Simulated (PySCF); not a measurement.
Several molecules and their computed UV-vis stick spectra, shuffled. Computed with PySCF 2.14.0, density-fitted response routines, TDDFT wB97X-D/def2-SVPD, vertical, gas phase, core orbitals frozen in the response. Geometries: GFN2-xTB; one conformer of each isolated species. Triplets are in the Tamm–Dancoff approximation.

A. `O[Si@H]([SiH2]C)SC`
B. `C=CN1N=CP=C1OC`
C. `O=C=PC1=CCCC1`

Lowest singlet levels (six at most, fewer where fewer were computed) with oscillator strengths:

1. 2.65 eV (f 0.001); 4.82 eV (f 0.074); 5.49 eV (f 0.001); 5.99 eV (f 0.359); 6.13 eV (f 0.025); 6.27 eV (f 0.015); T1 2.36 eV
2. 4.98 eV (f 0.007); 5.71 eV (f 0.005); 6.45 eV (f 0.039); 6.62 eV (f 0.046); 6.80 eV (f 0.021); 6.98 eV (f 0.002); T1 4.72 eV
3. 5.07 eV (f 0.133); 5.49 eV (f 0.191); 5.63 eV (f 0.003); 6.00 eV (f 0.000); 6.11 eV (f 0.438); 6.39 eV (f 0.000); T1 3.77 eV

Problem. Which spectrum belongs to which structure?

Solution. 1 = C, 2 = A, 3 = B.
- A: S1 at 4.98 eV, HOMO→LUMO (89%); Löwdin shares by element: HOMO sulfur 66%, silicon 14%, carbon 9% or more; LUMO silicon 34%, sulfur 26%, oxygen 10% (atoms not listed hold the other 31%); HOMO -8.42 and LUMO 1.09 eV.
- B: S1 at 5.07 eV, HOMO→LUMO (93%); Löwdin shares by element: HOMO phosphorus 38%, carbon 25% or more, nitrogen 10% or more (atoms not listed hold the other 27%); LUMO carbon 50% or more, phosphorus 12% (atoms not listed hold the other 38%); HOMO -8.32 and LUMO 0.72 eV; point group Cs, 2 of its 6 listed states under f = 0.0005.
- C: S1 at 2.65 eV, HOMO→LUMO (94%); Löwdin shares by element: HOMO carbon 48% or more, phosphorus 29% (atoms not listed hold the other 23%); LUMO carbon 46% or more, oxygen 28%, phosphorus 22%; HOMO -7.91 and LUMO -0.06 eV.
A and B have S1 within 0.10 eV of each other; their strongest listed levels stand at 6.62 eV (f 0.046) and 6.11 eV (f 0.438).

Time and hardware: 3 timed runs behind this (TDDFT wB97X-D/def2-SVPD; inputs of 15 to 16 atoms) took 78 s to 2.4 min of wall time each, on one thread of Arm Neoverse N1 (where recorded). Some hosts were shared with other jobs.
